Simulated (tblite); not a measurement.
Computed values, GFN2-xTB/tblite, gas phase, harmonic and unscaled. This tight-binding method is rough: wavenumbers can miss measured ones by several per cent, in bad cases by 10 to 20. Modes of hydrogen on silicon can be 10 to 20 % off. One conformer each. Open shells enter through the occupations alone, without spin polarisation, and single modes of such species can be off by tens of per cent. Thermal functions are those of the rigid rotor and harmonic oscillator, without mixing of conformers.

**Question.** Order these by their ideal-gas entropy at 298.15 K and 1 bar, highest first (cal/(mol K)).
A. `C[C@@H]1[C](F)C[C@H]1Cl` [radical]
B. `C[C@@H]([SiH3])C#CC#C[SiH2]` [radical]
C. `F[C@@H]1[CH]C[C@@H](Cl)C1` [radical]
D. `[CH2]CO[C@@H]1OC[C@H]1F` [radical]
E. `C[C](F)/C(C)=C\Cl` [radical]

**Answer.** B (115.5), D (93.9), E (93.0), A (88.1), C (85.3).

```json
{"SMILES": "C[C@@H]([SiH3])C#CC#C[SiH2]", "atoms": "17", "mass (u)": "137.02", "symmetry number": "1", "modes under 300 cm⁻¹": "11", "ZPE (kcal/mol)": "69.9", "S translation (cal/(mol K))": "40.7", "S rotation": "30.7", "S vibration": "42.8", "S spin": "1.4", "S": "115.5", "Cp": "45.7"}
{"SMILES": "[CH2]CO[C@@H]1OC[C@H]1F", "atoms": "16", "mass (u)": "119.05", "symmetry number": "1", "modes under 300 cm⁻¹": "6", "ZPE (kcal/mol)": "75.7", "S translation (cal/(mol K))": "40.3", "S rotation": "28.4", "S vibration": "23.8", "S spin": "1.4", "S": "93.9", "Cp": "32.7"}
{"SMILES": "C[C](F)/C(C)=C\\Cl", "atoms": "14", "mass (u)": "121.02", "symmetry number": "1", "modes under 300 cm⁻¹": "6", "ZPE (kcal/mol)": "65.3", "S translation (cal/(mol K))": "40.3", "S rotation": "28.5", "S vibration": "22.8", "S spin": "1.4", "S": "93.0", "Cp": "31.5"}
{"SMILES": "C[C@@H]1[C](F)C[C@H]1Cl", "atoms": "14", "mass (u)": "121.02", "symmetry number": "1", "modes under 300 cm⁻¹": "6", "ZPE (kcal/mol)": "66.7", "S translation (cal/(mol K))": "40.3", "S rotation": "28.3", "S vibration": "18.1", "S spin": "1.4", "S": "88.1", "Cp": "28.3"}
{"SMILES": "F[C@@H]1[CH]C[C@@H](Cl)C1", "atoms": "14", "mass (u)": "121.02", "symmetry number": "1", "modes under 300 cm⁻¹": "3", "ZPE (kcal/mol)": "66.4", "S translation (cal/(mol K))": "40.3", "S rotation": "28.1", "S vibration": "15.5", "S spin": "1.4", "S": "85.3", "Cp": "27.6"}
```

Entropies and Cp are for 298.15 K and 1 bar.

Timing: 5 timed runs behind this (GFN2-xTB harmonic vibrations; inputs of 14 to 17 atoms) took 0.38 to 0.7 s of wall time each (median 0.47 s), on one thread of AMD EPYC 7B13 or Arm Neoverse V1. The hosts were shared with other jobs.
